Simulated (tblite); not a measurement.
Species: C4H10B2O2Si.
SMILES with atom numbers: `[CH3:1][O:2][B:3]([BH:4][C:5]#[C:6][SiH3:7])[O:8][CH3:9]` (hydrogens: H10, H11, H12 on C1; H13 on B4; H14, H15, H16 on Si7; H17, H18, H19 on C9)

Computed with GFN2-xTB (tblite), gas phase: L-BFGS steps from a force-field or distance-geometry start until the largest atomic force falls under 0.01 eV/Å.

Step 11: E = -706.6800 eV
```
atom  x, y, z in Å  |  force x, y, z in eV/Å
C1     -2.1171   -2.1719   -0.0734    0.063   0.020   0.094
O2     -1.0281   -1.4494    0.4527    0.052   0.162  -0.058
B3     -1.1018   -0.1056    0.6164    0.216   0.185   0.092
B4      0.2859    0.7092    1.1801   -0.060   0.072  -0.096
C5      1.6313    0.5258    0.5490    0.314  -0.102   0.101
C6      2.7706    0.2867    0.1726   -0.319  -0.018   0.050
Si7     4.4666   -0.1794   -0.4077   -0.122   0.099  -0.019
O8     -2.3222    0.4594    0.3369    0.081  -0.054  -0.325
C9     -2.5417    1.8292    0.1393    0.033  -0.035   0.022
H10    -2.3734   -1.8243   -1.0812    0.080  -0.052   0.116
H11    -2.9852   -2.0332    0.5695   -0.144  -0.152  -0.009
H12    -1.7941   -3.2093   -0.0929   -0.186  -0.169  -0.071
H13     0.2176    1.4340    2.1098    0.072  -0.070  -0.074
H14     5.0216    1.0023   -1.0767    0.003  -0.010  -0.038
H15     4.3901   -1.3160   -1.3365   -0.005   0.062   0.061
H16     5.2958   -0.5111    0.7551   -0.042  -0.031   0.008
H17    -2.7046    2.3380    1.0927   -0.065   0.014   0.035
H18    -1.6892    2.2998   -0.3613   -0.047   0.014   0.002
H19    -3.4319    1.9251   -0.4915    0.077   0.066   0.109
```

Step 12: E = -706.6945 eV
```
atom  x, y, z in Å  |  force x, y, z in eV/Å
C1     -2.1210   -2.1779   -0.0719    0.081   0.047   0.105
O2     -1.0350   -1.4503    0.4500    0.224   0.193   0.023
B3     -1.0876   -0.1020    0.6111   -0.033   0.056   0.071
B4      0.2867    0.7157    1.1881    0.011   0.025  -0.085
C5      1.6297    0.5212    0.5575    0.211  -0.038   0.113
C6      2.7649    0.2884    0.1710   -0.154  -0.065   0.014
Si7     4.4614   -0.1769   -0.4075   -0.079   0.087  -0.045
O8     -2.3054    0.4627    0.3170    0.034  -0.118  -0.299
C9     -2.5408    1.8291    0.1371    0.043   0.019   0.021
H10    -2.3761   -1.8329   -1.0773    0.036  -0.020   0.014
H11    -2.9898   -2.0423    0.5690   -0.166  -0.133   0.024
H12    -1.8009   -3.2171   -0.0941   -0.148  -0.129  -0.043
H13     0.2345    1.4448    2.1159    0.014  -0.083  -0.089
H14     5.0211    1.0042   -1.0775   -0.015  -0.033  -0.022
H15     4.3901   -1.3163   -1.3358   -0.012   0.085   0.074
H16     5.2919   -0.5109    0.7551   -0.057  -0.022  -0.001
H17    -2.7058    2.3274    1.0942   -0.053   0.026   0.089
H18    -1.6953    2.3084   -0.3605    0.030   0.090  -0.037
H19    -3.4322    1.9339   -0.4883    0.034   0.012   0.074
```

Step 13: E = -706.7061 eV
```
atom  x, y, z in Å  |  force x, y, z in eV/Å
C1     -2.1226   -2.1819   -0.0688    0.070   0.047   0.088
O2     -1.0372   -1.4476    0.4470    0.275   0.100   0.092
B3     -1.0771   -0.0976    0.6110   -0.208  -0.054  -0.018
B4      0.2880    0.7203    1.1944    0.057   0.001  -0.055
C5      1.6303    0.5177    0.5676    0.044   0.009   0.124
C6      2.7595    0.2885    0.1692    0.036  -0.103  -0.031
Si7     4.4554   -0.1736   -0.4080   -0.009   0.057  -0.043
O8     -2.2903    0.4635    0.2924   -0.006  -0.085  -0.225
C9     -2.5388    1.8290    0.1357    0.045   0.066   0.008
H10    -2.3787   -1.8415   -1.0736    0.014   0.014  -0.042
H11    -2.9964   -2.0525    0.5685   -0.111  -0.095   0.037
H12    -1.8094   -3.2254   -0.0956   -0.092  -0.041   0.001
H13     0.2496    1.4529    2.1184   -0.034  -0.069  -0.069
H14     5.0202    1.0052   -1.0782   -0.024  -0.033  -0.018
H15     4.3899   -1.3151   -1.3341   -0.020   0.088   0.069
H16     5.2873   -0.5107    0.7547   -0.074  -0.009  -0.015
H17    -2.7075    2.3183    1.0973   -0.019  -0.008   0.101
H18    -1.7005    2.3190   -0.3606    0.074   0.134  -0.041
H19    -3.4314    1.9410   -0.4840   -0.015  -0.020   0.035
```

Step 14: E = -706.7140 eV
```
atom  x, y, z in Å  |  force x, y, z in eV/Å
C1     -2.1222   -2.1838   -0.0650    0.043   0.026   0.051
O2     -1.0345   -1.4446    0.4457    0.187  -0.032   0.117
B3     -1.0731   -0.0947    0.6127   -0.228  -0.094  -0.095
B4      0.2898    0.7227    1.1986    0.047  -0.016  -0.034
C5      1.6322    0.5156    0.5769   -0.056   0.021   0.108
C6      2.7560    0.2869    0.1675    0.131  -0.113  -0.050
Si7     4.4510   -0.1704   -0.4090    0.047   0.027  -0.022
O8     -2.2798    0.4632    0.2688   -0.038  -0.006  -0.142
C9     -2.5362    1.8300    0.1348    0.034   0.087  -0.015
H10    -2.3810   -1.8483   -1.0714    0.022   0.037  -0.029
H11    -3.0027   -2.0616    0.5685   -0.011  -0.048   0.031
H12    -1.8170   -3.2319   -0.0966   -0.037   0.042   0.039
H13     0.2603    1.4577    2.1185   -0.067  -0.041  -0.030
H14     5.0189    1.0054   -1.0789   -0.021  -0.011  -0.026
H15     4.3893   -1.3129   -1.3319   -0.027   0.069   0.045
H16     5.2823   -0.5106    0.7541   -0.079   0.001  -0.020
H17    -2.7089    2.3110    1.1015    0.022  -0.059   0.074
H18    -1.7034    2.3301   -0.3615    0.073   0.137  -0.014
H19    -3.4307    1.9455   -0.4802   -0.040  -0.025   0.012
```

Task: Estimate the geometry and energy of step 15. (The exact step hangs on the optimiser's Hessian estimate; all steps are aligned on step 14, rigid shifts and turns removed.)

Result: E = -706.7193 eV, largest force 0.193 eV/Å
```
atom  x, y, z in Å  |  force x, y, z in eV/Å
C1     -2.1209   -2.1843   -0.0617    0.017   0.000   0.014
O2     -1.0296   -1.4438    0.4469    0.035  -0.112   0.102
B3     -1.0741   -0.0939    0.6124   -0.133  -0.078  -0.116
B4      0.2912    0.7237    1.2007    0.000  -0.035  -0.028
C5      1.6345    0.5142    0.5844   -0.060   0.005   0.065
C6      2.7544    0.2841    0.1660    0.116  -0.096  -0.033
Si7     4.4489   -0.1678   -0.4102    0.067   0.007  -0.001
O8     -2.2743    0.4632    0.2503   -0.054   0.051  -0.085
C9     -2.5337    1.8321    0.1338    0.016   0.077  -0.034
H10    -2.3820   -1.8521   -1.0701    0.044   0.049   0.015
H11    -3.0070   -2.0686    0.5692    0.076  -0.004   0.020
H12    -1.8227   -3.2353   -0.0964    0.007   0.081   0.059
H13     0.2659    1.4601    2.1179   -0.088  -0.019   0.001
H14     5.0177    1.0053   -1.0799   -0.010   0.018  -0.038
H15     4.3885   -1.3101   -1.3295   -0.028   0.037   0.013
H16     5.2776   -0.5104    0.7534   -0.068   0.004  -0.009
H17    -2.7093    2.3050    1.1056    0.056  -0.096   0.034
H18    -1.7040    2.3401   -0.3623    0.045   0.118   0.019
H19    -3.4309    1.9478   -0.4773   -0.039  -0.008   0.003
```

The energy changes by -0.0053 eV. The first-order estimate −F·Δx gives -0.0075 eV and the mean of the old and new forces, exact on a quadratic surface, -0.0053 eV. The step makes an angle of 62° with the force vector and moves no atom by more than 0.019 Å.

The cost below is that of the whole relaxation. Time: 1.1 s wall. Hardware: an Arm Neoverse V2 with one thread, on a shared host.
